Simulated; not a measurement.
Correlation energies of `O[SiH2]C[SiH2]Cl` by basis set

Z-matrix (Å, degrees):
```
Si
C 1 1.869
O 1 1.650 2 111.7
H 1 1.482 2 109.5 3 116.2
H 1 1.490 2 109.5 3 -123.0
Si 2 1.858 1 113.5 3 -41.7
H 2 1.095 1 110.4 3 80.7
H 2 1.096 1 108.1 3 -162.5
H 3 0.958 1 118.5 2 -75.0
Cl 6 2.065 2 110.1 1 -169.9
H 6 1.481 2 111.2 1 71.9
H 6 1.482 2 111.3 1 -51.4
```

The species carries charge 0 and has multiplicity 1. Geometry: relaxed with PBE0-D4/def2-TZVP. It is one conformer, not always the lowest. Frozen core, restricted reference, the Gaussian-basis code of the program. CBS rows extrapolate triple and quadruple zeta; past MP2 they add the triple-zeta difference.

| basis | HF (Eh) | MP2 corr. | CCSD corr. | (T) | CCSD(T) total |
| --- | --- | --- | --- | --- | --- |
| def2-TZVPP | ? | ? | ? | -0.03443 | ? |
| def2-QZVPP | ? | -0.92303 | – | – | – |
| CBS(def2) | -1154.41926 | -0.97473 | -1.03454 | as TZ | -1155.48823 |

**Question.** Fill in the withheld values. (Estimate.)

**Answer.** The program gave: def2-TZVPP HF (Eh): -1154.37739; def2-TZVPP MP2 corr.: -0.85322; def2-TZVPP CCSD corr.: -0.91303; def2-TZVPP CCSD(T) total: -1155.32485; def2-QZVPP HF (Eh): -1154.41419.

Wall times of runs on this molecule (12 atoms): PBE0-D4/def2-TZVPP single point, 5.5 s; MP2/def2-QZVPP single point, 30 s; PBE0-D4/def2-TZVP relaxation, 67 s; CCSD(T)/def2-TZVPP single point, 4.1 min. They ran on 4 threads of Arm Neoverse V2. The hosts were shared, so the times are rough. The program was a development build.
